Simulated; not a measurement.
Program: an electronic-structure code. Geometries: PBE0-D4/def2-TZVP. ΔE: electronic, gas phase. CCSD(T)/CBS is the MP2 limit (def2-TZVPP, def2-QZVPP) plus CCSD(T) − MP2 in def2-TZVPP, frozen cores. DFT in def2-TZVPP. B3LYP here is the variant with VWN-RPA as its local correlation; programs differ in this. HSE06 is defined as in plane-wave codes. Elements past krypton have def2 core potentials. For Hf outer-core shells are correlated without core-valence functions, which leaves a few kJ/mol of doubt a bond. Each species was taken in one conformer, which may not be the lowest. Close contacts that the SMILES don't draw, and that count in the energies: H···Hf 2.70 Å in `C[S][Hf]([F])([F])[F]`.

`CC[N](C)[Hf]([F])([F])[F]` + `C[S][AlH2]` → `C[S][Hf]([F])([F])[F]` + `CC[N](C)[AlH2]`  (redistribution)

`CC[N](C)[Hf]([F])([F])[F]`:

```xyz
16

C    -0.694   -1.321   -1.458
C    -0.730   -0.943    0.015
N     0.022    0.255    0.340
C    -0.535    1.484   -0.187
Hf    1.678    0.407    1.462
F     1.276    1.558    2.940
F     2.178   -1.353    2.011
F     3.025    1.271    0.410
H     0.334   -1.479   -1.793
H    -1.254   -2.244   -1.625
H    -1.141   -0.547   -2.086
H    -1.774   -0.813    0.334
H    -0.330   -1.774    0.605
H    -0.511    1.524   -1.282
H    -1.574    1.622    0.141
H     0.029    2.354    0.172
```

`C[S][AlH2]`:

```xyz
8

C     0.904    0.701   -0.777
S    -0.527   -0.378   -1.100
Al   -1.175   -0.909    0.900
H     1.786    0.262   -1.241
H     1.084    0.822    0.291
H     0.714    1.677   -1.222
H    -0.358   -0.310    2.118
H    -2.427   -1.864    1.031
```

`C[S][Hf]([F])([F])[F]`:

```xyz
9

C     0.507   -0.311    1.434
S     0.318   -1.548    0.098
Hf   -0.470    0.165   -1.405
F    -2.018    0.968   -0.645
F    -0.853   -0.606   -3.094
F     0.868    1.510   -1.547
H    -0.128   -0.600    2.270
H     1.550   -0.288    1.744
H     0.227    0.710    1.146
```

`CC[N](C)[AlH2]`:

Cartesian coordinates in Å:
```
C 1.295 -1.447 0.138
C 0.659 -0.218 0.749
N -0.368 0.390 -0.067
C -0.925 1.557 0.583
Al -0.975 -0.106 -1.663
H 2.057 -1.846 0.811
H 1.775 -1.218 -0.816
H 0.558 -2.234 -0.040
H 1.443 0.527 0.960
H 0.234 -0.482 1.731
H -1.700 2.014 -0.037
H -1.375 1.301 1.552
H -0.154 2.317 0.773
H -2.120 0.817 -2.252
H -0.407 -1.372 -2.422
```

| level | ΔE (kJ/mol) | difference from CCSD(T)/CBS |
| --- | --- | --- |
| B97M-V | -2.0 | -7.8 |
| B3LYP-D4 | 5.6 | -0.2 |
| HSE06-D4 | 5.8 | 0.0 |
| BHLYP-D4 | 6.2 | 0.4 |
| CAM-B3LYP-D4 | 5.1 | -0.7 |
| ωB97X-V | 5.7 | -0.1 |
| PBE | 5.2 | -0.6 |
| B3LYP | 6.9 | 1.1 |
| r2SCANh | 2.1 | -3.7 |
| BHLYP | 7.1 | 1.3 |
| CCSD(T)/def2-SVP | 18.0 | 12.2 |
| CCSD/def2-TZVPP | 8.1 | 2.3 |
| HF/def2-QZVPP | 9.7 | 3.9 |
| MP2/def2-QZVPP | 5.7 | -0.1 |
| SCS-MP2/def2-QZVPP | 7.0 | 1.2 |
| MP2/CBS(def2) | 6.0 | 0.2 |
| CCSD(T)/CBS | 5.8 | 0 |

Largest T1 diagnostic among the species: 0.016.

At CCSD(T), def2-SVP lies +12.2 kJ/mol from the extrapolated value and def2-TZVPP +0.5 kJ/mol. In def2-TZVPP, CCSD(T) changes the Hartree–Fock value by −4.7 kJ/mol (the triples alone add −1.8 kJ/mol) and MP2 changes it by −4.6 kJ/mol. Leaving LDA and LC-ωPBE aside and taking each functional with its dispersion term where it has one, the values spread over 8.1 kJ/mol, from B97M-V to BHLYP-D4. LDA lies −7.9 kJ/mol from PBE without D4.

CCSD(T)/CBS has its own doubt, a few kJ/mol and more with outer-core shells, so smaller differences from it don't rank the levels.

Wall times of runs on species here (8 to 16 atoms): PBE0-D4/def2-TZVPP single point (4 runs), 1.8 to 6 s each on 2 to 4 threads, plus one NVIDIA H100 GPU for one of the runs; HSE06-D4/def2-TZVPP single point, 3.1 s on 4 threads; B3LYP-D4/def2-TZVPP single point (4 runs), 2.7 to 8.5 s each on 2 to 4 threads, plus one NVIDIA H100 GPU for one of the runs; wB97X-V/def2-TZVPP single point (4 runs), 4 to 14 s each on 2 to 4 threads, plus one NVIDIA H100 GPU for one of the runs; CCSD(T)/def2-TZVPP single point (4 runs), 3.2 s to 8.3 min each on 2 to 4 threads, plus one NVIDIA H100 GPU for 3 of the runs; PBE0-D4/def2-TZVP vibrational analysis (3 runs), 95 s to 3.3 min each on 2 to 4 threads, plus one NVIDIA H100 GPU for one of the runs. The processor was AMD EPYC 7R13 (where recorded). Some hosts and some GPUs were shared, so the times are rough. The program was a development build.
